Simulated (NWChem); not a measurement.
```tsv
	SMILES	formula	geometry optimised at
A	[Rb][Cl]	RbCl	PBE0/def2-SVP
B	[F][Al]([CH3])[F]	CH3AlF2	PBE0/def2-SVP
C	F[C](F)(F)[GaH2]	CH2F3Ga	PBE0/def2-SVP
D	[CH3][In]([NH2])[Cl]	CH5ClInN	PBE0/def2-SVP
```

**Question.** Rank by vertical ionisation energy (ΔSCF), lowest first, as NWChem gives it at PBE/def2-SVP; def2 core potentials past Kr. Flexible species stand in one conformer each, which need not be the lowest.

**Answer.** A (8.43 eV), D (8.88 eV), C (10.42 eV), B (11.42 eV)
